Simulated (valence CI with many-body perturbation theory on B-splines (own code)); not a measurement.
**Hs CIII: electric-dipole lines**

Method: relativistic CI+MBPT: four valence electrons over a frozen Dirac-Fock core [He], radial functions for each j: 11 s, 11 p, 9 d, 7 f, 5 g, 2 h, 1 i, with the one-electron correlation potential Σ1, the two-electron term Σ2, the three-electron term Σ3, Breit, model QED; selected CI, second order for the rest (own B-spline code, finite nucleus).

No measured spectrum was set against this ion. As an estimate, large intervals hold to a few tenths of a per cent, small ones and those within an open d or f shell to about a per cent. Among the levels kept, up to 270 cm⁻¹ of a level comes from second order outside the variational space, and about a tenth of that is noise between levels of different J, which matters for small intervals.

Lines 51 to 100 of 206 in falling wavelength, among levels below 36445 eV, chosen from the strongest by gf and those to the six lowest levels. Wavelengths and rates use the calculated energies. Electric multipoles are in the length gauge, E1 and E2 with the static RPA response of the core. Weak lines are less certain than strong ones. Lines between different terms over intervals too small for the method are left out, as are lines whose strength nearly cancels. The highest levels of a list are the least certain.

Levels are named by their leading jj configuration (3d3/2^4 stands for four electrons in 3d with j = 3/2), which in mixed levels can hold well under half, so a name can repeat and another be missing. Letters in brackets count levels of one name in rising energy.

```csv
λ vac (nm),Upper,Lower,A (s⁻¹),log gf,Branch %
1.821,(2s 2p1/2^2 3d5/2) J=3,(2s 2p1/2^2 3p3/2) J=2,1.13e+12,-0.41,0.0
1.800,(2s 2p1/2^2 3d5/2) J=2,(2s 2p1/2^2 3p3/2) J=1,1.13e+12,-0.56,0.0
1.797,(2s^2 2p1/2 3d5/2) J=2,(2s^2 2p1/2 3p3/2) J=1,1.16e+12,-0.55,0.0
1.790,(2s^2 2p1/2 3d5/2) J=3,(2s^2 2p1/2 3p3/2) J=2,1.25e+12,-0.38,0.0
1.789,(2p1/2^2 2p3/2^2) J=0,(2s 2p1/2 2p3/2^2) J=1 [b],3.29e+11,-1.80,0.0
1.789,(2s^2 2p1/2 3d5/2) J=2,(2s^2 2p1/2 3p3/2) J=2,1.45e+11,-1.46,0.0
1.776,(2s 2p1/2^2 2p3/2) J=1,(2s^2 2p1/2 2p3/2) J=2,1.19e+11,-1.77,0.0
1.774,(2p1/2^2 2p3/2^2) J=0,(2s 2p1/2 2p3/2^2) J=1 [a],1.17e+10,-3.26,0.0
1.760,(2s 2p1/2^2 3d5/2) J=2,(2s 2p1/2^2 3p3/2) J=2,1.39e+11,-1.49,0.0
1.749,(2s 2p1/2^2 2p3/2) J=1,(2s^2 2p1/2 2p3/2) J=1,2.48e+10,-2.47,0.0
1.620,(2p1/2^2 2p3/2^2) J=2,(2s 2p1/2 2p3/2^2) J=3,2.12e+11,-1.38,0.0
1.542,(2p1/2^2 2p3/2^2) J=2,(2s 2p1/2 2p3/2^2) J=2 [a],5.86e+10,-1.98,0.0
1.129,(2s 2p1/2^2 3d5/2) J=2,(2s^2 2p1/2 3d3/2) J=1,6.34e+09,-3.22,0.0
1.125,(2s 2p1/2^2 3d5/2) J=3,(2s^2 2p1/2 3d3/2) J=2,5.28e+08,-4.15,0.0
1.101,(2s 2p1/2^2 3d5/2) J=2,(2s^2 2p1/2 3d3/2) J=2,8.18e+07,-5.13,0.0
0.5627,(2s^2 2p1/2 3p3/2) J=1,(2s 2p1/2^2 3p1/2) J=0,1.00e+11,-2.84,0.1
0.5616,(2s^2 2p1/2 3p3/2) J=2,(2s 2p1/2^2 3p1/2) J=1,3.31e+10,-3.11,0.0
0.5608,(2s^2 2p1/2 3p3/2) J=1,(2s 2p1/2^2 3p1/2) J=1,2.73e+10,-3.41,0.0
0.5113,(2s^2 2p1/2 3d3/2) J=1,(2s 2p1/2^2 3s) J=0,7.45e+11,-2.06,0.0
0.5001,(2s^2 2p1/2 3d3/2) J=2,(2s 2p1/2^2 3s) J=1,1.40e+10,-3.58,0.0
0.4946,(2s^2 2p1/2 3d3/2) J=1,(2s 2p1/2^2 3s) J=1,1.27e+11,-2.85,0.0
0.4472,(2s^2 2p1/2 3d3/2) J=1,(2s^2 2p1/2 3p1/2) J=0,3.94e+13,-0.45,0.3
0.4376,(2s 2p1/2^2 3d3/2) J=1,(2s 2p1/2^2 3p1/2) J=0,4.35e+13,-0.43,3.5
0.4374,(2s 2p1/2^2 3p3/2) J=1,(2s 2p1/2^2 3s) J=0,5.89e+13,-0.30,3.9
0.4365,(2s 2p1/2^2 3d3/2) J=1,(2s 2p1/2^2 3p1/2) J=1,2.22e+13,-0.72,1.8
0.4362,(2s 2p1/2^2 3d3/2) J=2,(2s 2p1/2^2 3p1/2) J=1,6.51e+13,-0.03,4.5
0.4342,(2s^2 2p1/2 3d3/2) J=2,(2s^2 2p1/2 3p1/2) J=1,6.58e+13,-0.03,5.0
0.4300,(2s^2 2p1/2 3d3/2) J=1,(2s^2 2p1/2 3p1/2) J=1,2.33e+13,-0.71,0.2
0.4280,(2s^2 2p1/2 3p3/2) J=2,(2s^2 2p1/2 3s) J=1,9.59e+13,0.12,75.2
0.4275,(2s^2 2p1/2 3p3/2) J=1,(2s^2 2p1/2 3s) J=1,3.26e+13,-0.57,28.0
0.4274,(2s 2p1/2^2 3p3/2) J=2,(2s 2p1/2^2 3s) J=1,9.57e+13,0.12,54.3
0.4272,(2s^2 2p1/2 3p3/2) J=1,(2s^2 2p1/2 3s) J=0,6.47e+13,-0.27,55.6
0.4251,(2s 2p1/2^2 3p3/2) J=1,(2s 2p1/2^2 3s) J=1,3.32e+13,-0.57,2.2
0.4041,(2s^2 2p1/2 3d5/2) J=2,(2s 2p1/2^2 3s) J=1,7.56e+11,-2.03,0.0
0.3896,(2s 2p1/2^2 3p3/2) J=1,(2s^2 2p1/2 3p1/2) J=0,2.38e+12,-1.79,0.2
0.3783,(2s 2p1/2^2 3p3/2) J=2,(2s^2 2p1/2 3p1/2) J=1,4.46e+10,-3.32,0.0
0.3765,(2s 2p1/2^2 3p3/2) J=1,(2s^2 2p1/2 3p1/2) J=1,1.83e+11,-2.93,0.0
0.3607,(2s 2p1/2^2 3d5/2) J=2,(2s 2p1/2^2 3p1/2) J=1,5.49e+10,-3.27,0.0
0.3512,(2s 2p1/2^2 3d3/2) J=1,(2s^2 2p1/2 3s) J=1,2.64e+10,-3.83,0.0
0.3510,(2s 2p1/2^2 3d3/2) J=2,(2s^2 2p1/2 3s) J=1,8.48e+10,-3.11,0.0
0.3510,(2s 2p1/2^2 3d3/2) J=1,(2s^2 2p1/2 3s) J=0,1.36e+11,-3.12,0.0
0.3004,(2s 2p1/2^2 3d5/2) J=2,(2s^2 2p1/2 3s) J=1,1.43e+10,-4.01,0.0
0.1493,(2s 2p1/2^2 3p1/2) J=1,(2p1/2^2 2p3/2^2) J=0,1.34e+10,-4.87,0.0
0.1472,(2s 2p1/2^2 3p1/2) J=1,(2p1/2^2 2p3/2^2) J=2,1.61e+10,-4.80,0.0
0.1466,(2s^2 2p1/2 3p1/2) J=1,(2s 2p1/2 2p3/2^2) J=1 [b],1.62e+10,-4.81,0.1
0.1465,(2s^2 2p1/2 3p1/2) J=1,(2s 2p1/2 2p3/2^2) J=2 [b],2.01e+10,-4.71,0.1
0.1459,(2s^2 2p1/2 3p1/2) J=1,(2s 2p1/2 2p3/2^2) J=0,7.10e+09,-5.17,0.0
0.1447,(2s^2 2p1/2 3p1/2) J=0,(2s 2p1/2 2p3/2^2) J=1 [b],1.15e+10,-5.44,0.0
0.1447,(2s^2 2p3/2^2) J=2,(2s 2p1/2^2 2p3/2) J=1,3.24e+12,-2.29,24.7
0.1446,(2s^2 2p1/2 3p1/2) J=0,(2s 2p1/2 2p3/2^2) J=1 [a],3.45e+10,-4.97,0.1
```

Cost: the run behind this needed 2.8 min of wall time on one thread of Arm Neoverse V2. The host was shared with other jobs, which can slow a run.
